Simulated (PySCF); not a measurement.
Calibrating a computed adiabatic ionisation energy

These are calculated values, ωB97X-D3(BJ)/ma-def2-SVP in PySCF (grid level 2) at geometries from PBE0-D3(BJ)/def2-SVP. The prefix ma- adds one diffuse s and one diffuse p function on all atoms but H. Zero-point energies come from unscaled GFN2-xTB harmonic frequencies. These were taken at the GFN2-xTB minima.

| molecule | computed / eV | measured / eV |
| --- | --- | --- |
| `C=Cc1cccc2ccccc12` (C12H10) | 7.73 | 7.70 |
| 2,3-dimethyl-2-heptene, `CCCCC(C)=C(C)C` (C9H18) | 7.84 | 8.14 |
| `Fc1ccc2ccccc2c1` (C10H7F) | 8.21 | 8.23 |
| trans-decalin, `C1CC[C@H]2CCCC[C@@H]2C1` (C10H18) | 9.45 | 9.32 |
| hexamethyldisiloxane, `C[Si](C)(C)O[Si](C)(C)C` (C6H18OSi2) | 9.48 | ? |
| 1,1-dimethylcyclohexane, `CC1(C)CCCCC1` (C8H16) | 9.55 | 9.42 |
| ethylcyclohexane, `CCC1CCCCC1` (C8H16) | 9.63 | 9.61 |
| 2,2,3,3,4,4,4-heptafluoro-1-butanol, `OCC(F)(F)C(F)(F)C(F)(F)F` (C4H3F7O) | 11.09 | 11.20 |

Fit a straight line to the complete rows and predict the measured value of hexamethyldisiloxane, `C[Si](C)(C)O[Si](C)(C)C` (C6H18OSi2).

measured = 0.271 + 0.972·computed (7 points, rms 0.14 eV, correlation 0.992). At 9.48 this gives 9.49 eV; the measured value is 9.64 eV, so the fit is off by 0.15.

Measured values: NIST Chemistry WebBook, evaluated or the median of agreeing entries.

(hexamethyldisiloxane) Structures, frequencies and single points took 37 min of wall time on 1 thread of Arm Neoverse N1 (shared host), launched as `OMP_NUM_THREADS=1 python redox_run.py task.json out`.
